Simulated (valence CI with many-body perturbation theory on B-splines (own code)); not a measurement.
# E1 transitions of Fl⁸²⁺

Level of theory: configuration interaction combined with many-body perturbation theory (CI+MBPT): four valence electrons over a frozen Dirac-Fock core [Ar] 3d10, a basis of 11 s, 11 p, 10 d, 8 f, 5 g, 2 h functions for each j, with the one-electron correlation potential Σ1, the two-electron term Σ2, the three-electron term Σ3, Breit, model QED; selected CI, second order for the rest, scaled by the run's own slope (own B-spline code, finite nucleus).

No measured spectrum was set against this ion. As an estimate, large intervals hold to a few tenths of a per cent, small ones and those within an open d or f shell to about a per cent. Among the levels kept, up to 600 cm⁻¹ of a level comes from second order outside the variational space, and about a tenth of that is noise between levels of different J, which matters for small intervals. The list stops below the first excitations out of the core. The start configuration was taken from a lighter ion of the sequence.

Lines 101 to 150 of 600 in falling wavelength, among levels below 26833 × 10³ cm⁻¹, chosen from the strongest by gf and those to the six lowest levels. Wavelengths and rates use the calculated energies. Electric multipoles are in the length gauge with retardation, E1 and E2 with the static RPA response of the core. Weak lines are less certain than strong ones. Lines between different terms over intervals too small for the method are left out, as are lines whose strength nearly cancels. The highest levels of a list are the least certain.

Levels are named by their leading jj configuration (3d3/2^4 stands for four electrons in 3d with j = 3/2), which in mixed levels can hold well under half, so a name can repeat and another be missing. Letters in brackets count levels of one name in rising energy.

| λ vac (Å) | Upper | Lower | A (s⁻¹) | S (a.u.) |
| --- | --- | --- | --- | --- |
| 52.75 | (4s 4p1/2 4p3/2 4d5/2) J=3 [c] | (4s^2 4p3/2 4d5/2) J=4 | 8.29e+10 | 4.20e-02 |
| 51.90 | (4s 4p1/2 4p3/2 4d5/2) J=4 [c] | (4s^2 4p3/2 4d5/2) J=4 | 3.19e+10 | 1.98e-02 |
| 51.78 | (4p1/2^2 4p3/2^2) J=2 | (4s 4p1/2 4p3/2^2) J=3 | 1.51e+11 | 5.19e-02 |
| 51.78 | (4s 4p1/2 4p3/2 4d3/2) J=2 [d] | (4s^2 4p3/2 4d3/2) J=3 | 9.07e+10 | 3.11e-02 |
| 51.77 | (4p1/2^2 4p3/2 4d5/2) J=2 | (4s 4p1/2 4p3/2 4d5/2) J=3 [a] | 5.00e+10 | 1.71e-02 |
| 51.69 | (4s 4p1/2 4p3/2 4d3/2) J=1 [d] | (4s^2 4p3/2 4d3/2) J=2 | 6.49e+10 | 1.33e-02 |
| 51.65 | (4s 4p1/2^2 4p3/2) J=1 | (4s^2 4p1/2 4p3/2) J=1 | 4.03e+10 | 8.22e-03 |
| 51.54 | (4p1/2^2 4p3/2 4d5/2) J=4 | (4s 4p1/2 4p3/2 4d5/2) J=5 | 1.50e+11 | 9.11e-02 |
| 51.00 | (4p1/2^2 4p3/2 4d3/2) J=3 | (4s 4p1/2 4p3/2 4d3/2) J=4 | 1.73e+11 | 7.91e-02 |
| 50.97 | (4p1/2^2 4p3/2 4d5/2) J=3 | (4s 4p1/2 4p3/2 4d5/2) J=4 [b] | 5.89e+10 | 2.70e-02 |
| 50.54 | (4p1/2^2 4d3/2^2) J=2 | (4s 4p1/2 4d3/2^2) J=2 [a] | 6.12e+10 | 1.95e-02 |
| 50.33 | (4p1/2^2 4p3/2 4d3/2) J=2 | (4s 4p1/2 4p3/2 4d3/2) J=3 [a] | 1.16e+11 | 3.64e-02 |
| 48.20 | (4p1/2^2 4p3/2^2) J=2 | (4s 4p1/2 4p3/2^2) J=2 [a] | 4.98e+10 | 1.38e-02 |
| 47.75 | (4p1/2^2 4p3/2 4d5/2) J=4 | (4s 4p1/2 4p3/2 4d5/2) J=4 [a] | 5.93e+10 | 2.87e-02 |
| 47.10 | (4p1/2^2 4p3/2 4d3/2) J=1 | (4s 4p1/2 4p3/2 4d3/2) J=2 [a] | 1.11e+11 | 1.72e-02 |
| 44.22 | (4s 4p1/2^2 4d3/2) J=1 | (4s 4p1/2^2 4p3/2) J=1 | 7.66e+10 | 9.80e-03 |
| 44.03 | (4s 4p1/2 4p3/2 4d3/2) J=2 [a] | (4s 4p1/2 4p3/2^2) J=3 | 6.45e+10 | 1.36e-02 |
| 43.00 | (4s 4p1/2^2 4d3/2) J=2 | (4s 4p1/2^2 4p3/2) J=1 | 1.68e+10 | 3.29e-03 |
| 42.71 | (4s 4p1/2 4p3/2 4d3/2) J=2 [b] | (4s 4p1/2 4p3/2^2) J=2 [b] | 7.23e+10 | 1.39e-02 |
| 42.67 | (4p1/2^2 4d3/2^2) J=2 | (4p1/2^2 4p3/2 4d3/2) J=3 | 7.30e+10 | 1.40e-02 |
| 42.49 | (4p1/2^2 4d3/2^2) J=2 | (4p1/2^2 4p3/2 4d3/2) J=1 | 7.06e+10 | 1.34e-02 |
| 42.21 | (4s 4p1/2 4d3/2^2) J=3 | (4s 4p1/2 4p3/2 4d3/2) J=2 [b] | 3.73e+10 | 9.69e-03 |
| 42.20 | (4p1/2^2 4p3/2 4d3/2) J=2 | (4p1/2^2 4p3/2^2) J=2 | 8.07e+10 | 1.50e-02 |
| 41.91 | (4s^2 4p1/2 4d3/2) J=2 | (4s^2 4p1/2 4p3/2) J=2 | 7.09e+10 | 1.29e-02 |
| 41.80 | (4s 4p1/2 4d3/2 4d5/2) J=4 [b] | (4s 4p1/2 4p3/2 4d5/2) J=4 [b] | 6.66e+10 | 2.16e-02 |
| 41.24 | (4s 4p1/2 4d3/2 4d5/2) J=4 [a] | (4s 4p1/2 4p3/2 4d5/2) J=5 | 3.24e+10 | 1.01e-02 |
| 40.96 | (4s^2 4p1/2 4d3/2) J=2 | (4s^2 4p1/2 4p3/2) J=1 | 4.57e+09 | 7.74e-04 |
| 40.87 | (4p1/2^2 4d3/2^2) J=2 | (4p1/2^2 4p3/2 4d3/2) J=2 | 6.83e+10 | 1.15e-02 |
| 40.64 | (4s 4p1/2^2 4d3/2) J=1 | (4s 4p1/2^2 4p3/2) J=2 | 2.23e+10 | 2.22e-03 |
| 40.60 | (4p1/2^2 4p3/2 4d3/2) J=1 | (4p1/2^2 4p3/2^2) J=2 | 9.73e+10 | 9.64e-03 |
| 39.65 | (4s 4p1/2 4d3/2 4d5/2) J=5 | (4s 4p1/2 4p3/2 4d5/2) J=5 | 9.04e+10 | 3.06e-02 |
| 39.61 | (4s 4p1/2^2 4d3/2) J=2 | (4s 4p1/2^2 4p3/2) J=2 | 8.09e+10 | 1.24e-02 |
| 38.81 | (4s^2 4d3/2 4f5/2) J=4 | (4s^2 4p3/2 4f5/2) J=4 [a] | 5.64e+10 | 1.47e-02 |
| 38.02 | (4s^2 4p3/2 4f5/2) J=4 [a] | (4s^2 4p3/2 4d5/2) J=4 | 4.86e+10 | 1.19e-02 |
| 36.59 | (4s^2 4p1/2 4d3/2) J=1 | (4s^2 4p1/2 4p3/2) J=1 | 5.32e+10 | 3.86e-03 |
| 35.03 | (4s 4p1/2 4p3/2 4f7/2) J=3 [c] | (4s 4p1/2 4p3/2 4d5/2) J=3 [d] | 5.67e+10 | 8.42e-03 |
| 33.83 | (4s 4p1/2 4p3/2 4f7/2) J=4 [b] | (4s 4p1/2 4p3/2 4d5/2) J=4 [c] | 4.51e+10 | 7.75e-03 |
| 33.79 | (4s 4p1/2 4p3/2 4f7/2) J=5 [b] | (4s 4p1/2 4p3/2 4d5/2) J=4 [c] | 9.37e+10 | 1.96e-02 |
| 33.77 | (4s 4p1/2 4p3/2 4f7/2) J=3 [d] | (4s 4p1/2 4p3/2 4d5/2) J=2 [d] | 3.77e+11 | 5.01e-02 |
| 33.73 | (4s^2 4p3/2 4f7/2) J=3 | (4s^2 4p3/2 4d5/2) J=3 | 1.36e+11 | 1.80e-02 |
| 33.58 | (4s 4p1/2 4p3/2 4f7/2) J=4 [c] | (4s 4p1/2 4p3/2 4d5/2) J=3 [d] | 2.66e+11 | 4.48e-02 |
| 33.56 | (4s^2 4p3/2 4f7/2) J=4 | (4s^2 4p3/2 4d5/2) J=3 | 4.48e+11 | 7.52e-02 |
| 33.42 | (4s 4p1/2 4p3/2 4f7/2) J=1 | (4s 4p1/2 4p3/2 4d5/2) J=0 | 3.36e+11 | 1.85e-02 |
| 33.39 | (4s 4p1/2 4p3/2 4f7/2) J=1 | (4s 4p1/2 4p3/2 4d5/2) J=1 [c] | 1.86e+11 | 1.02e-02 |
| 33.37 | (4s 4p1/2 4p3/2 4f7/2) J=4 [d] | (4s 4p1/2 4p3/2 4d5/2) J=3 [d] | 1.24e+11 | 2.04e-02 |
| 33.35 | (4s 4p1/2 4p3/2 4f7/2) J=3 [d] | (4s 4p1/2 4p3/2 4d5/2) J=2 [c] | 6.34e+10 | 8.12e-03 |
| 33.13 | (4s 4p1/2 4p3/2 4f7/2) J=4 [a] | (4s 4p1/2 4p3/2 4d5/2) J=3 [a] | 4.24e+11 | 6.84e-02 |
| 33.03 | (4s^2 4p3/2 4f7/2) J=2 | (4s^2 4p3/2 4d5/2) J=1 | 5.60e+11 | 4.98e-02 |
| 33.01 | (4s 4p1/2 4p3/2 4f7/2) J=2 [c] | (4s 4p1/2 4p3/2 4d5/2) J=2 [c] | 1.20e+11 | 1.06e-02 |
| 32.98 | (4s 4p1/2 4p3/2 4f7/2) J=3 [e] | (4s 4p1/2 4p3/2 4d5/2) J=2 [d] | 7.43e+10 | 9.21e-03 |

The calculation behind this took 1.7 min of wall time on one thread of Intel Xeon 6975P-C (Granite Rapids). The host was shared with other jobs.
